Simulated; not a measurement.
Cost and result for the atomization energy of `C1CC[C@H]2CCCC[C@H]2C1` (28 atoms, 29 bonds).

```xyz
28

C     0.532   -2.400    0.800
C    -0.986   -2.207    0.721
C    -1.366   -0.842    0.124
C    -0.258   -0.339   -0.793
C    -0.660    0.822   -1.698
C    -0.752    2.158   -0.978
C     0.566    2.473   -0.290
C     0.921    1.367    0.689
C     0.993   -0.016    0.045
C     1.224   -1.087    1.127
H     0.774   -3.159    1.548
H     0.913   -2.783   -0.153
H    -1.423   -3.010    0.120
H    -1.420   -2.304    1.721
H    -1.538   -0.117    0.926
H    -2.310   -0.916   -0.423
H    -0.001   -1.173   -1.458
H    -1.609    0.584   -2.192
H     0.087    0.916   -2.496
H    -1.554    2.131   -0.231
H    -1.016    2.948   -1.688
H     0.514    3.435    0.229
H     1.356    2.567   -1.046
H     0.164    1.348    1.484
H     1.873    1.577    1.188
H     1.850   -0.017   -0.642
H     0.830   -0.718    2.082
H     2.296   -1.239    1.284
```

Total charge 0; spin multiplicity 1. Geometry: relaxed with PBE0-D4/def2-TZVP. Program: an electronic-structure code. All runs use 4 threads of an AMD EPYC 7R13 on a shared host and a share of an NVIDIA H100 80 GB. Times are those of one run each, without the atoms' runs, and a repeat can differ threefold. Electronic energies, without spin–orbit coupling; frozen cores. CCSD(T)/CBS adds CCSD(T) − MP2 in def2-TZVPP to the MP2 limit, and its time is that of the two runs behind it. T1 = 0.009. B3LYP takes the VWN-RPA correlation (the form of Gaussian; ORCA's B3LYP/G).

CCSD(T)/CBS is a level of theory with its own doubt, some kJ/mol a heavy atom from the limit and from the frozen cores, so smaller differences don't rank the functionals.

| level | functions | wall time | atomization (kJ/mol) | difference from CCSD(T)/CBS | per bond |
| --- | --- | --- | --- | --- | --- |
| PBE0-D4/def2-TZVPP | 562 | 6 s | 11901.4 | 139.7 | 4.8 |
| B3LYP-D4/def2-TZVPP (with forces) | 562 | 7 s | 11758.4 | -3.3 | -0.1 |
| r2SCAN-D4/def2-TZVPP (with forces) | 562 | 9.5 s | 11800.8 | 39.1 | 1.3 |
| B2PLYP/def2-TZVPP | 562 | 10 s | 11639.1 | -122.6 | -4.2 |
| PBE-D4/def2-TZVPP (with forces) | 562 | 10 s | 12017.6 | 255.9 | 8.8 |
| ωB97M-V/def2-TZVPP (with forces) | 562 | 12 s | 11805.1 | 43.4 | 1.5 |
| ωB97X-V/def2-TZVPP | 562 | 13 s | 11797.6 | 35.9 | 1.2 |
| MP2/def2-QZVPP | 1110 | 28 s | 11817.6 | 55.9 | 1.9 |
| CCSD(T)/def2-TZVPP | 562 | 2.8 min | 11523.8 | -237.9 | -8.2 |
| CCSD(T)/CBS(def2) | – | 3.3 min | 11761.7 | 0.0 | 0.0 |

The D4 term adds +123.9 kJ/mol with B3LYP and +67.2 kJ/mol with PBE0; it sums over pairs of atoms, weighted by their polarisabilities, and B3LYP, whose exchange is more repulsive, gets the larger term. From PBE to PBE0 (25 % exact exchange), in def2-TZVPP and without D4, the atomization energy moves by −104.5 kJ/mol: exact exchange takes away binding that semilocal exchange gives to molecules. In def2-TZVPP, CCSD(T) changes the Hartree–Fock value by +2632.8 kJ/mol (the triples alone add +149.9 kJ/mol) and MP2 changes it by +2787.6 kJ/mol; breaking electron pairs costs correlation energy, which Hartree–Fock lacks.
